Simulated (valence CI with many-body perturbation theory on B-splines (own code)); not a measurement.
No LXX: electric-dipole lines

Method: relativistic CI+MBPT: five valence electrons over a frozen Dirac-Fock core [Ar] 3d10, a basis of 11 s, 11 p, 10 d, 8 f, 5 g, 2 h functions for each j, with the one-electron correlation potential Σ1 (screened to all orders), the two-electron term Σ2, the three-electron term Σ3, Breit, model QED; selected single and double excitations, second order for the rest, scaled by the run's own slope (own B-spline code, finite nucleus).

The last digits are not significant, and no measured levels were compared; by estimate large intervals hold to a few tenths of a per cent, small ones and those within an open d or f shell to about a per cent. Among the levels kept, up to 2200 cm⁻¹ of a level comes from second order outside the variational space, and about a tenth of that is noise between levels of different J, which matters for small intervals.

Lines 201 to 250 of 554 in falling wavelength, among levels below 118.85 Ry, chosen from the strongest by gf and those to the six lowest levels. Wavelengths and rates use the calculated energies. Electric multipoles are in the length gauge, E1 and E2 with the static RPA response of the core. Weak lines are less certain than strong ones. Lines between different terms over intervals too small for the method are left out, as are lines whose strength nearly cancels. Where a level lies close to another of its J and parity, the split of strength between their lines is uncertain. The highest levels of a list are the least certain.

Levels are named by their leading jj configuration (3d3/2^4 stands for four electrons in 3d with j = 3/2), which in mixed levels can hold well under half, so a name can repeat and another be missing. Letters in brackets count levels of one name in rising energy.

```tsv
λ vac (nm)	Upper	Lower	A (s⁻¹)	S (a.u.) with core polarisation	S without
3.336	(4s^2 4p1/2 4d5/2^2) J=5/2	(4s^2 4p1/2 4p3/2 4d5/2) J=7/2 [b]	3.35e+11	3.69e-02	3.84e-02
3.336	(4s 4p1/2^2 4d5/2^2) J=3/2	(4s 4p1/2^2 4p3/2 4d5/2) J=1/2	6.46e+11	4.74e-02	4.93e-02
3.335	(4s^2 4p1/2 4p3/2 4f5/2) J=5/2 [b]	(4s^2 4p1/2 4p3/2 4d3/2) J=5/2 [b]	2.51e+11	2.75e-02	2.86e-02
3.333	(4s^2 4p1/2 4d5/2 4f7/2) J=9/2	(4s^2 4p1/2 4p3/2 4f7/2) J=7/2 [a]	2.65e+11	4.84e-02	5.04e-02
3.329	(4s^2 4p1/2 4d5/2 4f7/2) J=7/2	(4s^2 4p1/2 4p3/2 4f7/2) J=9/2 [a]	8.99e+10	1.31e-02	1.36e-02
3.328	(4s 4p1/2^2 4d5/2^2) J=9/2	(4s 4p1/2^2 4p3/2 4d5/2) J=7/2 [a]	1.42e+12	2.58e-01	2.69e-01
3.323	(4s^2 4p1/2 4d5/2^2) J=3/2	(4s^2 4p1/2 4p3/2 4d5/2) J=5/2 [b]	2.15e+11	1.56e-02	1.62e-02
3.315	(4s^2 4p1/2 4d5/2 4f5/2) J=7/2 [a]	(4s^2 4p1/2 4p3/2 4f5/2) J=5/2 [b]	1.23e+11	1.77e-02	1.84e-02
3.311	(4s^2 4p1/2 4d5/2^2) J=5/2	(4s^2 4p1/2 4p3/2 4d5/2) J=5/2 [b]	1.02e+11	1.09e-02	1.14e-02
3.311	(4s 4p1/2^2 4d3/2 4d5/2) J=7/2 [a]	(4s 4p1/2^2 4p3/2 4d3/2) J=5/2 [a]	4.36e+11	6.25e-02	6.50e-02
3.310	(4s^2 4p1/2 4d3/2 4d5/2) J=7/2	(4s^2 4p1/2 4p3/2 4d3/2) J=5/2 [a]	4.04e+11	5.79e-02	6.02e-02
3.310	(4s^2 4p1/2 4p3/2 4d5/2) J=3/2 [a]	(4s^2 4p1/2 4p3/2^2) J=3/2	8.06e+11	5.77e-02	6.01e-02
3.308	(4s 4p1/2^2 4d5/2^2) J=1/2	(4s 4p1/2^2 4p3/2 4d5/2) J=3/2 [b]	1.47e+12	5.26e-02	5.47e-02
3.306	(4s^2 4p1/2 4d5/2 4f7/2) J=9/2	(4s^2 4p1/2 4p3/2 4f7/2) J=9/2 [a]	8.11e+10	1.45e-02	1.51e-02
3.304	(4s 4p1/2^2 4p3/2 4d5/2) J=5/2 [a]	(4s 4p1/2^2 4p3/2^2) J=5/2	8.65e+11	9.24e-02	9.61e-02
3.303	(4s^2 4p1/2 4d5/2 4f5/2) J=3/2 [b]	(4s^2 4p1/2 4p3/2 4f5/2) J=1/2	3.75e+11	2.67e-02	2.77e-02
3.301	(4s^2 4p1/2 4d5/2 4f5/2) J=5/2 [a]	(4s^2 4p1/2 4p3/2 4f5/2) J=5/2 [b]	1.70e+11	1.82e-02	1.89e-02
3.300	(4s^2 4p1/2 4d3/2 4d5/2) J=5/2	(4s^2 4p1/2 4p3/2 4d3/2) J=3/2 [a]	3.36e+11	3.57e-02	3.72e-02
3.300	(4s^2 4p1/2 4d5/2 4f5/2) J=9/2 [a]	(4s^2 4p1/2 4p3/2 4f5/2) J=7/2 [b]	3.36e+11	5.96e-02	6.20e-02
3.294	(4s^2 4p1/2 4d5/2 4f5/2) J=5/2 [a]	(4s^2 4p1/2 4p3/2 4f5/2) J=3/2 [a]	4.40e+11	4.66e-02	4.85e-02
3.294	(4s 4p1/2^2 4d3/2 4d5/2) J=5/2 [a]	(4s 4p1/2^2 4p3/2 4d3/2) J=3/2 [a]	5.20e+11	5.51e-02	5.73e-02
3.291	(4s^2 4p1/2 4d5/2 4f5/2) J=9/2 [a]	(4s^2 4p1/2 4p3/2 4f5/2) J=7/2 [a]	1.06e+12	1.87e-01	1.95e-01
3.291	(4s^2 4p1/2 4d3/2 4d5/2) J=3/2 [b]	(4s^2 4p1/2 4p3/2 4d3/2) J=1/2 [b]	2.23e+11	1.57e-02	1.63e-02
3.289	(4s 4p1/2^2 4d5/2^2) J=5/2	(4s 4p1/2^2 4p3/2 4d5/2) J=3/2 [a]	2.50e+11	2.63e-02	2.73e-02
3.287	(4s 4p1/2^2 4d3/2 4d5/2) J=5/2 [a]	(4s 4p1/2^2 4p3/2 4d3/2) J=5/2 [a]	2.82e+11	2.96e-02	3.08e-02
3.286	(4s^2 4p1/2 4d3/2 4d5/2) J=5/2	(4s^2 4p1/2 4p3/2 4d3/2) J=5/2 [a]	6.38e+11	6.70e-02	6.97e-02
3.286	(4s 4p1/2^2 4p3/2 4d5/2) J=1/2	(4s 4p1/2^2 4p3/2^2) J=1/2	1.34e+12	4.71e-02	4.90e-02
3.284	(4s^2 4p1/2 4d5/2 4f5/2) J=7/2 [a]	(4s^2 4p1/2 4p3/2 4f5/2) J=7/2 [a]	3.48e+11	4.87e-02	5.07e-02
3.284	(4s^2 4p1/2^2 4d5/2) J=5/2	(4s^2 4p1/2^2 4p3/2) J=3/2	1.23e+12	1.29e-01	1.34e-01
3.283	(4s^2 4p1/2 4d5/2 4f5/2) J=7/2 [a]	(4s^2 4p1/2 4p3/2 4f5/2) J=5/2 [a]	9.41e+11	1.32e-01	1.37e-01
3.283	(4s^2 4p1/2 4p3/2 4d5/2) J=5/2 [a]	(4s^2 4p1/2 4p3/2^2) J=3/2	2.39e+11	2.51e-02	2.61e-02
3.281	(4s^2 4p1/2 4d3/2 4d5/2) J=3/2 [b]	(4s^2 4p1/2 4p3/2 4d3/2) J=3/2 [b]	6.39e+11	4.46e-02	4.64e-02
3.279	(4s^2 4p1/2 4d5/2 4f5/2) J=3/2 [b]	(4s^2 4p1/2 4p3/2 4f5/2) J=5/2 [c]	3.68e+11	2.56e-02	2.67e-02
3.278	(4s^2 4p1/2 4d5/2^2) J=1/2	(4s^2 4p1/2 4p3/2 4d5/2) J=1/2	7.88e+11	2.74e-02	2.85e-02
3.277	(4s 4p1/2^2 4d5/2^2) J=1/2	(4s 4p1/2^2 4p3/2 4d5/2) J=1/2	7.47e+11	2.59e-02	2.70e-02
3.271	(4s 4p1/2^2 4p3/2 4d5/2) J=3/2 [b]	(4s 4p1/2^2 4p3/2^2) J=3/2	1.65e+11	1.14e-02	1.18e-02
3.270	(4s^2 4p1/2 4d5/2 4f5/2) J=1/2 [b]	(4s^2 4p1/2 4p3/2 4f5/2) J=1/2	1.03e+12	3.55e-02	3.69e-02
3.270	(4s^2 4p1/2 4d5/2 4f5/2) J=5/2 [a]	(4s^2 4p1/2 4p3/2 4f5/2) J=7/2 [a]	1.98e+11	2.05e-02	2.14e-02
3.270	(4s^2 4p1/2 4d5/2 4f5/2) J=5/2 [a]	(4s^2 4p1/2 4p3/2 4f5/2) J=5/2 [a]	3.68e+11	3.81e-02	3.97e-02
3.268	(4s^2 4p1/2 4d5/2 4f5/2) J=3/2 [a]	(4s^2 4p1/2 4p3/2 4f5/2) J=5/2 [b]	2.02e+11	1.39e-02	1.45e-02
3.265	(4s^2 4p1/2 4d5/2 4f5/2) J=1/2 [b]	(4s^2 4p1/2 4p3/2 4f5/2) J=3/2 [b]	8.33e+11	2.86e-02	2.97e-02
3.265	(4s^2 4p1/2 4d5/2 4f5/2) J=9/2 [b]	(4s^2 4p1/2 4p3/2 4f5/2) J=9/2	6.39e+10	1.10e-02	1.14e-02
3.264	(4s^2 4p1/2 4p3/2 4d5/2) J=3/2 [b]	(4s^2 4p1/2 4p3/2^2) J=1/2	1.26e+12	8.68e-02	9.03e-02
3.263	(4s 4p1/2^2 4d3/2 4d5/2) J=7/2 [b]	(4s 4p1/2^2 4p3/2 4d3/2) J=7/2	7.94e+10	1.09e-02	1.13e-02
3.263	(4s 4p1/2^2 4d5/2^2) J=5/2	(4s 4p1/2^2 4p3/2 4d5/2) J=7/2 [a]	1.98e+11	2.04e-02	2.12e-02
3.262	(4s^2 4p1/2 4d5/2 4f5/2) J=3/2 [a]	(4s^2 4p1/2 4p3/2 4f5/2) J=3/2 [a]	7.86e+11	5.39e-02	5.61e-02
3.261	(4s^2 4p1/2 4d5/2^2) J=1/2	(4s^2 4p1/2 4p3/2 4d5/2) J=3/2 [b]	2.00e+12	6.85e-02	7.14e-02
3.259	(4s 4p1/2^2 4d3/2 4d5/2) J=3/2 [a]	(4s 4p1/2^2 4p3/2 4d3/2) J=1/2 [a]	7.08e+11	4.84e-02	5.03e-02
3.258	(4s^2 4p1/2 4d3/2 4d5/2) J=3/2 [a]	(4s^2 4p1/2 4p3/2 4d3/2) J=1/2 [a]	3.46e+11	2.36e-02	2.46e-02
3.258	(4s^2 4p1/2 4d3/2 4d5/2) J=3/2 [a]	(4s^2 4p1/2 4p3/2 4d3/2) J=3/2 [a]	8.62e+11	5.88e-02	6.12e-02
```

Cost: the run behind this needed 5.2 min on one thread of Arm Neoverse V1. The host was shared, so the time is rough.
